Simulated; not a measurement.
No+, configuration [Hg] 5f14 6p(1/2: 2, 3/2: 3) 7s2 (not the ground configuration). Calculated with a radial shooting solver on a logarithmic mesh with Libxc functionals: Dirac Kohn-Sham, PBE, spin-unpolarised, spherical densities, finite nucleus; Fermi nuclear charge, rms radius 5.9 fm (estimated from 0.836 A^(1/3) + 0.57 fm).

Spin-orbit splittings of the eigenvalues, e(l+1/2) - e(l-1/2), with zeta = 2 splitting/(2l+1) and mean radii in bohr:

| shell | occ. | splitting (eV) | zeta (eV) | <r> j=l-1/2 | <r> j=l+1/2 |
|---|---|---|---|---|---|
| 2p | 6 | 6486 | 4324 | 0.03804 | 0.04974 |
| 3p | 6 | 1534 | 1023 | 0.1169 | 0.1377 |
| 3d | 10 | 290.0 | 116.0 | 0.1180 | 0.1240 |
| 4p | 6 | 420.2 | 280.1 | 0.2666 | 0.3060 |
| 4d | 10 | 73.70 | 29.48 | 0.2991 | 0.3103 |
| 4f | 14 | 20.71 | 5.918 | 0.2921 | 0.2974 |
| 5p | 6 | 110.5 | 73.69 | 0.5613 | 0.6440 |
| 5d | 10 | 16.20 | 6.480 | 0.7010 | 0.7291 |
| 5f | 14 | 2.368 | 0.6765 | 1.020 | 1.059 |
| 6p | 5 | 16.97 | 11.32 | 1.337 | 1.618 |

Time and hardware: the run behind this took 0.27 s of wall time on one thread (processor not recorded).
